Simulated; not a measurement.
The gradient vanishes at this geometry of GeF(OH)3.

```xyz
8

Ge     0.0417    -0.1346    -0.0560
O      1.1845    -0.5912     1.1750
H      2.0662    -0.2476     1.0066
O      0.4937     1.4381    -0.6620
H     -0.1083     1.7790    -1.3287
O     -1.5938    -0.1530     0.5496
H     -2.0207    -1.0054     0.4280
F      0.0916    -1.2895    -1.3423
```
Charge 0, spin multiplicity 1.

**Question.** Minimum or saddle, according to PBE0/def2-TZVP, restricted?

**Answer.** Minimum. Modes (cm⁻¹): 48, 124, 169, 232, 256, 262, 267, 275, 701, 741, 775, 783 (the lowest ones).
